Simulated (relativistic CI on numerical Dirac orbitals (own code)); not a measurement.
Sensitivity of the levels of Sg⁸⁵⁺ to α and to the nuclear radius

Computed by Dirac-Coulomb-Breit CI, orbitals from a KLI potential per configuration, derivatives by finite differences, unscaled Slater integrals, QED left out (own radial code, finite nucleus).

CI space (outside the closed core [Ne]): 3s2 3p6 3d3, 3s2 3p5 3d4, 3s 3p6 3d4, 3p6 3d5, 3s2 3p6 3d2 4s, 3s2 3p6 3d2 4p, 3s2 3p6 3d2 4d, 3s2 3p5 3d3 4s. Levels of other configurations are missing.

With x = (α/α₀)² − 1 an excitation energy changes as ω = ω₀ + qx; K = 2q/ω₀ is the relative enhancement. Terms are leading LS components, so labels can repeat. The field-shift factor is F = δν/δ⟨r²⟩ for the transition from the lowest level.

Lowest level 3s2 3p6 3d3 2D_3/2.

```csv
Level,ω₀ (cm⁻¹),q (cm⁻¹),K,F (GHz/fm²)
3s2 3p6 3d3 4F_5/2,3069402,3.33e+06,2.17,580
3s2 3p6 3d3 4P_3/2,3146698,3.334e+06,2.12,581
3s2 3p6 3d3 2H_9/2,3165453,3.282e+06,2.07,581
3s2 3p6 3d3 2G_7/2,3190027,3.303e+06,2.07,580
3s2 3p6 3d3 4P_1/2,3215541,3.328e+06,2.07,579
3s2 3p6 3d3 2D_5/2,3550206,3.359e+06,1.89,595
3s2 3p5 3d4 2P°_3/2,3818995,482500,0.253,476
3s2 3p6 3d3 4F_7/2,6241637,6.658e+06,2.13,1160
3s2 3p6 3d3 4F_9/2,6295749,6.637e+06,2.11,1160
3s2 3p6 3d3 4P_3/2,6387783,6.682e+06,2.09,1160
3s2 3p6 3d3 2H_11/2,6398668,6.613e+06,2.07,1170
3s2 3p6 3d3 2P_1/2,6423778,6.675e+06,2.08,1160
3s2 3p6 3d3 4P_5/2,6424707,6.669e+06,2.08,1160
```

At this charge energies of transitions that change n are usually good to better than 1 %, and those within a shell (Δn = 0) to a few per cent.
